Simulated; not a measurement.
Consider the cleavage of the B–Zn bond: `[BH2][Zn][F]` + `OB[SiH3]` → `BOB[SiH3]` + `[F][ZnH]`.

Gas-phase electronic energies from the program, PBE0-D4/def2-TZVP geometries. CCSD(T)/CBS adds triple-zeta CCSD(T) − MP2 to the extrapolated MP2 energy (def2 sets, frozen cores). DFT in def2-TZVPP. B3LYP here is the variant with VWN-RPA as its local correlation; programs differ in this. Scalar relativity is left out up to krypton. One conformer a species, not always the lowest.

`[BH2][Zn][F]`:

```xyz
5

B     0.500   -0.730   -0.234
Zn   -0.611    0.892    0.286
F    -1.572    2.296    0.736
H     0.432   -1.210   -1.327
H     1.251   -1.247    0.539
```

`OB[SiH3]`:

```xyz
8

O     1.168    0.707   -1.224
B     0.146    0.776   -0.343
Si   -0.439   -0.900    0.635
H     1.376    1.549   -1.640
H    -0.398    1.835   -0.156
H    -1.878   -1.170    0.349
H    -0.322   -0.687    2.107
H     0.348   -2.110    0.272
```

`BOB[SiH3]`:

```xyz
10

B    -2.075   -1.074   -0.007
O    -0.736   -0.831    0.131
B    -0.131    0.369   -0.129
Si    1.870    0.585    0.118
H    -2.801   -0.194   -0.376
H    -2.462   -2.174    0.255
H    -0.821    1.281   -0.506
H     2.478    1.012   -1.175
H     2.554   -0.650    0.584
H     2.124    1.675    1.104
```

`[F][ZnH]`:

Z-matrix (Å, degrees):
```
Zn
F 1 1.750
H 1 1.507 2 180.0
```

```
       species  B3LYP-D4 energy (Eh)
`[BH2][Zn][F]`           -1905.39720
    `OB[SiH3]`            -392.68585
   `BOB[SiH3]`            -418.16757
    `[F][ZnH]`           -1879.96214
```

(1) Work out ΔE.

Largest T1 diagnostic among the species: 0.018.

Answers

(1) ΔE = (-418.16757) + (-1879.96214) − (-1905.39720) − (-392.68585) = -0.04666 Eh = -122.5 kJ/mol. CCSD(T)/CBS gives -119.9 kJ/mol.

Leaving LDA and LC-ωPBE aside and taking each functional with its dispersion term where it has one, the values, not all of them listed here, spread over 22.6 kJ/mol, from BHLYP-D4 to PBE-D4. LDA lies −10.5 kJ/mol from PBE without D4. In def2-TZVPP, CCSD(T) changes the Hartree–Fock value by +18.6 kJ/mol (the triples alone add +1.3 kJ/mol) and MP2 by +16.4 kJ/mol. From BLYP to BHLYP (50 % exact exchange), in def2-TZVPP and without D4, ΔE moves by −16.0 kJ/mol.

Wall-clock times of runs on species here (3 to 10 atoms): PBE-D4/def2-TZVPP single point (4 runs), 0.86 to 2.9 s each; LC-wPBE/def2-TZVPP single point (4 runs), 0.91 to 3 s each; BHLYP-D4/def2-TZVPP single point (4 runs), 1 to 3.2 s each; B3LYP-D4/def2-TZVPP single point (4 runs), 1.2 to 5 s each; PBE0-D4/def2-TZVP vibrational analysis (4 runs), 9.5 s to 2.1 min each; CCSD(T)/def2-TZVPP single point (2 runs), 23 to 78 s each. They ran on 2 threads of various AMD EPYC and Arm Neoverse processors. The hosts were shared with other jobs. The program was a development build.
